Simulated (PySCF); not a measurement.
Atoms are numbered as in `[F:1]/[C:2]([SiH3:3])=[CH:4]\[CH2:5][SiH2:6][Cl:7]`; H(Xn) means a hydrogen on atom n.

Method: shielding tensors at PBE0/pcSseg-1 (GIAO), structure optimised with GFN2-xTB, in PySCF 2.14 (non-relativistic Hamiltonian, gas phase, rapidly exchanging positions averaged, a single conformation).

List the cross peaks expected in HSQC, COSY and HMBC spectra.

## Answers



HSQC (one-bond C–H):
```csv
δH,δC
5.78 (H(C4)),129.4 (C4)
2.12 (H(C5)),19.1 (C5)
```

COSY cross peaks (H two or three bonds apart, from the bond graph; peaks can be absent where the dihedral angle is near 90°):
```csv
δH,δH
5.78 (H(C4)),2.12 (H(C5))
5.14 (H(Si6)),2.12 (H(C5))
```

HMBC (two and three bonds, from the bond graph):
```csv
δH,δC
5.78 (H(C4)),"169.0 (C2), 19.1 (C5)"
5.14 (H(Si6)),"129.4 (C4), 19.1 (C5)"
4.23 (H(Si3)),"169.0 (C2), 129.4 (C4)"
2.12 (H(C5)),"169.0 (C2), 129.4 (C4)"
```

Shifts are taken against calculated references (same method and geometry level): 1H (σref 31.72), 13C (σref 186.93) against TMS.

Short H···H contacts in this conformer between protons four or more bonds apart (candidates for NOE cross peaks, intensity ∝ r⁻⁶): H(Si3)···H(C4) 2.77 Å.

Shifts are as computed. Against solution values, carbons near 30 ppm lie about +3 ppm off and those near 130 ppm about +5 ppm. Of 1309 compounds with measured shifts, 239 miss one by over three times the rms of a fit or turn the order of signals round; such compounds aren't used in these exercises.

Timing: the PBE0/pcSseg-1 NMR shielding run behind this (15 atoms in its input) took 51 s of wall time on one thread of Arm Neoverse N1, with a peak memory of 0.81 GiB. The host was shared with other jobs, which can slow a run.
